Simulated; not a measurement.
Correlation energies from several functionals, in hartree. Species: Cd [Kr] 4d10 5s2; Cm+ [Rn] 5f7 7s2; O+ [He] 2s2 2p3; Zn [Ar] 3d10 4s2; Ac3+ [Rn]. All-electron calculation, non-relativistic Kohn-Sham, exchange-only B88, spin-polarised, spherical densities, point nucleus. Program: a radial shooting solver on a logarithmic mesh with Libxc functionals. Every spin shell is full or empty, so the densities are truly spherical. Functionals are evaluated on that one density, not self-consistently.

| functional | Cd | Cm+ | O+ | Zn | Ac3+ |
|---|---|---|---|---|---|
| PW92 | -4.5488 | -10.088 | -0.45878 | -2.6512 | -9.1854 |
| VWN5 | -4.5686 | -10.128 | -0.46142 | -2.6636 | -9.2217 |
| Wigner | -2.5592 | -5.0560 | -0.27336 | -1.5839 | -4.6731 |
| Chachiyo | -4.4877 | -9.9769 | -0.44376 | -2.6103 | -9.0899 |
| PBE | -2.5317 | -6.0093 | -0.18719 | -1.3991 | -5.4244 |
| LYP | -2.4236 | -5.1876 | -0.20703 | -1.4293 | -4.7389 |
| P86 | -2.8727 | -6.7449 | -0.20513 | -1.5937 | -6.0960 |
| PW91 | -2.7348 | -6.4379 | -0.20831 | -1.5193 | -5.8199 |
| AM05 | -4.2329 | -9.5407 | -0.40953 | -2.4398 | -8.6712 |
| TPSS | -2.5345 | -6.0072 | -0.19247 | -1.4035 | -5.4220 |
| revTPSS | -2.5672 | -6.0547 | -0.20024 | -1.4278 | -5.4647 |
| SCAN | -2.5382 | -6.0812 | -0.18902 | -1.4240 | -5.4468 |
| r2SCAN | -2.5535 | -6.0923 | -0.19023 | -1.4329 | -5.4682 |
| Tao-Mo | -2.4447 | -5.8937 | -0.16078 | -1.3343 | -5.3079 |

Time and hardware: 5 timed runs behind this needed 0.13 to 0.44 s of wall time each (median 0.28 s), on one thread (processor not recorded).
